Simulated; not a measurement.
Results at the PBE0-D4/def2-TZVP geometry: LUMO energy (B3LYP/def2-TZVPP) -1.21 eV; size of the dipole moment (B3LYP/def2-TZVPP) 2.05 D; HOMO–LUMO gap (B3LYP/def2-TZVPP) 6.55 eV.

Each molecule was computed in one conformer, which needn't be the lowest.

Problem. Which molecule gave them?
A. `BOC[SiH2]Cl`
B. `P[PH][GaH2]`
C. `CNCSS`
D. `C[SiH2]B(O)Cl`

Solution. D. The others give `CNCSS`: -0.71, 1.14, 5.66; `P[PH][GaH2]`: -1.17, 1.24, 5.37; `BOC[SiH2]Cl`: -0.90, 0.43, 7.46.

B3LYP here is the variant with VWN-RPA as its local correlation; programs differ in this.

Wall-clock time of a run on species here: PBE0-D4/def2-TZVP vibrational analysis, 1.8 min. It ran on 2 threads of Arm Neoverse V2. Shared host; development build.
